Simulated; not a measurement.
input.yaml

```yaml
crystal:
  periodic: [false, false, false]
  atoms:
    - { symbol: Zn, position_ang: [0.0, 0.0, 0.0] }
    - { symbol: Cl, position_ang: [0.0, 0.0, 2.59] }
    - { symbol: C, position_ang: [0.0, 0.0, -1.98] }
    - { symbol: H, position_ang: [0.2799, -1.0082, -2.3505] }
    - { symbol: H, position_ang: [-1.0131, 0.2617, -2.3505] }
    - { symbol: H, position_ang: [0.7332, 0.7465, -2.3505] }
    - { symbol: H, position_ang: [1.71, -0.4746, 0.5897] }
    - { symbol: H, position_ang: [1.4552, -0.4039, 1.5637] }
basis:
  gaussian: { orbitals: def2-SVP }
hamiltonian:
  xc: b3lyp
relax:
  f_tol: 0.15
  max_steps: 25
  restrain:
    - { distance: [0, 6], at: 1.57, k: 30.0 }
    - { distance: [7, 1], at: 1.37, k: 30.0 }
    - { distance: [0, 1], at: 3.44, k: 30.0 }
    - { distance: [7, 6], at: 1.86, k: 30.0 }
```

Run as:

```bash
$ dft run input.yaml --threads 2 --pin off --max-ram 3072MiB --backend cpu --events-out ev --progress --plain --runs-dir out
```

Hardware: 2 threads of Arm Neoverse V2, with other jobs on the host.

Question: Roughly how long does this run take, and how much memory?

Answer: 20 s, with a peak of 0.18 GiB, for 11 ionic steps.
